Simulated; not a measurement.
Cartesian coordinates in Å:
```
C 0.119 -0.503 1.572
Al -0.286 0.005 -0.256
N 0.941 0.708 -1.323
O -1.872 -0.237 -0.822
H -0.144 -1.549 1.754
H -0.460 0.095 2.282
H 1.177 -0.376 1.815
H 1.895 0.874 -1.046
H 0.805 0.999 -2.276
H -2.175 -0.015 -1.699
```

The species carries charge 0 and has multiplicity 1.

(1) List the r2SCAN/def2-TZVPP orbital energies in eV. (Estimate.)

Results:

(1) The program gave: Occupied: -1516.09, -514.89, -384.29, -272.09, -109.64, -69.97, -69.78, -69.74, -25.10, -21.35, -17.39, -12.34, -11.92, -10.35, -9.71, -9.64, -7.84, -7.58, -7.28, -6.14. Lowest empty: -0.10, 0.50, 1.45, 1.72, 2.61, 3.03, 3.37, 3.85.
